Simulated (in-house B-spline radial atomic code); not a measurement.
**Ionising Hs LXXXVIII (Hs87+) with different functionals**

Computed with a radial B-spline atomic code at the basis-set limit: scalar-relativistic (spin-free X2C) Hamiltonian, Fermi nucleus of rms radius 5.96664 fm, spin-polarised at highest spin, spherical fractional occupations for the functionals. The ionisation energy is the difference of two self-consistent energies, [Ar] 3d3 → [Ar] 3d2, without Breit or QED terms; ε is the level of the shell that loses the electron (its least bound occupied spin orbital). There is no spin-orbit coupling in this Hamiltonian.

Hybrids are left out here: with spherical fractional occupations of an open shell their exact exchange keeps a self-interaction that integer-occupation calculations don't have.

| method | rung | ΔSCF (eV) | -ε(3d) (eV) |
| --- | --- | --- | --- |
| AM05 | GGA | 12899.6 | 12790.7 |
| SCAN | meta-GGA | 12905.0 | 12797.9 |
| r2SCAN | meta-GGA | 12904.4 | 12797.4 |
| M06-L | meta-GGA | 12906.4 | 12799.5 |

Q: How do they compare with the NIST value?

A: NIST lists 13130 eV ± 250 (tabulated theory, ground level to ground level). Errors run from -230.4 to -223.6 eV; all lie within about twice that uncertainty, so the table can't rank the methods.

Timing: 4 timed runs behind this took 0.28 to 2.6 s of wall time each, on one thread (processor not recorded).
